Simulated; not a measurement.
W2+, 72 electrons, occupied as [Kr] 4d10 4f14 5s1.75 5p6 5d4 5f0.25 (fractional occupations, a model configuration). All-electron calculation, scalar-relativistic Kohn-Sham, r2SCAN, spin-unpolarised, spherical densities, finite nucleus; meta-GGA in the generalised Kohn-Sham scheme; Fermi nuclear charge, rms radius 5.3658 fm. Program: a radial shooting solver on a logarithmic mesh with Libxc functionals.

Unscreened Slater integrals over Kohn-Sham orbitals (hartree).

\begin{tabular}{lr}
integral & value \\ \hline
F0(5f,5f) & 0.13601 \\
F2(5f,5f) & 0.073195 \\
F4(5f,5f) & 0.048195 \\
F6(5f,5f) & 0.035429 \\
F0(5f,5d) & 0.17291 \\
F2(5f,5d) & 0.029044 \\
F4(5f,5d) & 0.011159 \\
G1(5f,5d) & 0.014030 \\
G3(5f,5d) & 0.0082069 \\
G5(5f,5d) & 0.0056698 \\
F0(5f,4f) & 0.17459 \\
F2(5f,4f) & 0.0047197 \\
F4(5f,4f) & 0.00088808 \\
F6(5f,4f) & 0.00046093 \\
G0(5f,4f) & 0.00072694 \\
G2(5f,4f) & 0.00067865 \\
G4(5f,4f) & 0.00047830 \\
G6(5f,4f) & 0.00035742 \\
F0(5f,5p) & 0.17388 \\
F2(5f,5p) & 0.015155 \\
G2(5f,5p) & 0.0020876 \\
G4(5f,5p) & 0.0014052 \\
F0(5d,5d) & 0.49894 \\
F2(5d,5d) & 0.25742 \\
F4(5d,5d) & 0.16918 \\
F0(5d,4f) & 0.64768 \\
F2(5d,4f) & 0.14771 \\
F4(5d,4f) & 0.069067 \\
G1(5d,4f) & 0.056698 \\
G3(5d,4f) & 0.049245 \\
G5(5d,4f) & 0.038332 \\
F0(5d,5p) & 0.57971 \\
F2(5d,5p) & 0.27910 \\
G1(5d,5p) & 0.32910 \\
G3(5d,5p) & 0.20263 \\
F0(4f,4f) & 1.5239 \\
F2(4f,4f) & 0.73670 \\
F4(4f,4f) & 0.46484 \\
F6(4f,4f) & 0.33518 \\
F0(4f,5p) & 0.88713 \\
F2(4f,5p) & 0.28306 \\
G2(4f,5p) & 0.12498 \\
G4(4f,5p) & 0.10065 \\
F0(5p,5p) & 0.72523 \\
F2(5p,5p) & 0.39111 \\
\end{tabular}

Derived for the open shells (J is the average intra-shell exchange parameter used in DFT+U). 5d: Racah B = F2/49 - 5 F4/441 = 0.003335 hartree, C = 35 F4/441 = 0.01343 hartree, C/B = 4.03, F4/F2 = 0.657, J = (F2 + F4)/14 = 0.03047 hartree. 5f: F4/F2 = 0.658, F6/F2 = 0.484, J = (286 F2 + 195 F4 + 250 F6)/6435 = 0.006090 hartree.

The calculation behind this needed 0.13 s (wall time) on one thread (processor not recorded).
